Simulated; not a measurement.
Values are calculated unless marked as measured or tabulated.
Isoelectronic series with 30 electrons, all held in the configuration [Ar] 3d10 4s2, which need not be the ground one along the series. Code: a radial shooting solver on a logarithmic mesh with Libxc functionals. Model: scalar-relativistic Kohn-Sham, r2SCAN, spin-polarised, spherical densities, finite nucleus; meta-GGA in the generalised Kohn-Sham scheme; Fermi nuclear charge, rms radius of each element as measured or else 0.836 A^(1/3) + 0.57 fm. Total energies (hartree) and orbital eigenvalues (hartree) (* marks an orbital that is empty in some or all of the ions):

ion,E (hartree),4p*,4s,3d,3p
Fm70+,-30117.8012,-190.5540,-211.4247,-330.9975,-370.9515
Lr73+,-32369.2024,-206.7449,-230.7369,-357.8910,-401.5098
Mt79+,-37251.0914,-241.3740,-273.1449,-414.9281,-466.8707
Cn82+,-39900.5985,-259.8422,-296.4401,-445.0840,-501.7398
Mc85+,-42705.8324,-279.1004,-321.2988,-476.3390,-538.1145
Og88+,-45680.8913,-299.1659,-347.8660,-508.6996,-576.0327

Estimate the row of Sg76+.

Answer. E (hartree) -34744.2774; 4p* -223.6800; 4s -251.2811; 3d -385.8657; 3p -433.4719.

Run times: 7 timed runs behind this took 0.2 to 0.23 s of wall time each (median 0.22 s), on one thread (processor not recorded).
